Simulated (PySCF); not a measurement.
Electric field gradients and quadrupole coupling constants

Species: (H2Al-mu-TeMe)2, C2H10Al2Te2.
Geometry (PBE0-D3(BJ)/def2-SVP, Å), atoms numbered from 1 in this order:
```
atom  x, y, z in Å
Al1   -1.5227    1.5813    0.0343
H2    -3.0055    2.0152   -0.3356
H3    -0.4136    2.4781    0.7524
Te4   -1.6687   -0.6979    1.4842
C5     0.3960   -0.6156    2.1475
Al6   -1.0687   -1.6573   -0.9703
H7     0.2800   -2.4925   -0.7917
H8    -2.4225   -2.1592   -1.6339
Te9   -0.3558    0.6347   -2.2129
C10    1.6520    0.6680   -1.3904
H11    0.7604    0.4140    2.0467
H12    0.4164   -0.9252    3.1993
H13    0.9919   -1.3053    1.5370
H14    1.6833    1.3863   -0.5620
H15    1.9119   -0.3405   -1.0462
H16    2.3312    0.9819   -2.1920
```

Field gradients from the PBE0/pcSseg-1 (pcSseg-2 on Al, def2-TZVP on Te) density (PySCF, non-relativistic but for the core potentials past Kr), principal values in atomic units, ordered |Vxx| ≤ |Vyy| ≤ |Vzz|:

```
atom     Vxx     Vyy      Vzz
 Al1  0.2630  0.5407  -0.8036
 Al6  0.2641  0.5395  -0.8035
```

Q: Find the asymmetry η = (Vxx − Vyy)/Vzz and the couplings χ = eQV/h (234.96 MHz × Q in barn × V in au), with Q(27Al) = 0.1466 b.

A: 
```tsv
atom	environment	nucleus	η	χzz (MHz)	χxx (MHz)	χyy (MHz)
Al1	aluminium bonded to 2 Te and 2 H	27Al	0.35	-27.68	9.06	18.62
Al6	aluminium bonded to 2 Te and 2 H	27Al	0.34	-27.68	9.10	18.58
```

The tensor is traceless: Vxx + Vyy + Vzz = 0.

Q: What is Vzz at Al6 in SI units (1 au = 9.71736 × 10²¹ V/m²)?

A: -0.8035 au = -7.808 × 10²¹ V/m².

Q: And the gradient at the other heavy atoms, for which no coupling is worked out here?

A: 
```tsv
atom	environment	Vzz (au)	η
C5	carbon bonded to Te and 3 H	0.280	0.04
C10	carbon bonded to Te and 3 H	0.280	0.04
```

Q: What couplings would deuterons (Q(2H) = 0.00286 b) have in place of the hydrogens, at this geometry?

A: 
| atom | bonded to | bond length (Å) | Vzz (au) | η | χzz (kHz) |
| --- | --- | --- | --- | --- | --- |
| H2 | Al1 | 1.589 | 0.1044 | 0.00 | 70 |
| H3 | Al1 | 1.597 | 0.1017 | 0.01 | 68 |
| H7 | Al6 | 1.596 | 0.1019 | 0.01 | 69 |
| H8 | Al6 | 1.589 | 0.1043 | 0.00 | 70 |
| H11 | C5 | 1.097 | 0.2945 | 0.00 | 198 |
| H12 | C5 | 1.097 | 0.2982 | 0.01 | 200 |
| H13 | C5 | 1.097 | 0.2941 | 0.00 | 198 |
| H14 | C10 | 1.097 | 0.2944 | 0.00 | 198 |
| H15 | C10 | 1.097 | 0.2946 | 0.00 | 198 |
| H16 | C10 | 1.097 | 0.2981 | 0.01 | 200 |

Geometry: PBE0-D3(BJ)/def2-SVP, one conformer, isolated molecule. Atoms past krypton carry effective core potentials; spin–orbit coupling is left out. With a basis this small, the couplings can be 20 % off.

The PySCF run behind this (16 atoms in its input) needed 1.9 min (wall time) on one thread of Arm Neoverse N1, with a peak memory of 1.5 GiB. The host was shared with other jobs, which can slow a run.
